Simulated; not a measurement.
The structure below was handed to an optimiser as a first guess. CH7FSi2, drawn as C[Si@@H](F)[SiH3].

```xyz
11

F     -0.2583     2.0797     0.8580
Si     1.7217    -0.3019    -0.0050
C     -1.6239    -0.3833     0.1537
Si    -0.2170     0.7844    -0.2207
H      1.8474    -0.8038     1.3714
H      2.8323     0.6156    -0.2992
H      1.7530    -1.4324    -0.9446
H     -1.5949    -1.2357    -0.5557
H     -1.5237    -0.7621     1.1915
H     -2.5883     0.1542     0.0472
H     -0.3482     1.2854    -1.5967
```
Charge 0, spin multiplicity 1.

Level of theory: PBE0/def2-TZVP, restricted.

After 7 energy evaluations the energy has fallen by 20.73 kJ/mol and the intended bonds are there. The end point (C1): minimum.

Final geometry:
```xyz
11

F     -0.3001     2.0176     0.7850
Si     1.8189    -0.3050     0.0087
C     -1.6943    -0.3582     0.1637
Si    -0.2599     0.7618    -0.2233
H      1.9867    -0.8434     1.3863
H      2.9372     0.6318    -0.2807
H      1.8928    -1.4419    -0.9513
H     -1.7161    -1.1968    -0.5380
H     -1.6244    -0.7627     1.1757
H     -2.6389     0.1839     0.0730
H     -0.4017     1.3130    -1.5993
```

Bonds are judged by distance (1.2 times the sum of covalent radii, 1.32 for bridging hydrogen, 1.5 where pieces are held stiffly; atoms across a flat four-ring of two O, N, S or halogen bridges, and doubly bridged s-block atoms, are not joined).
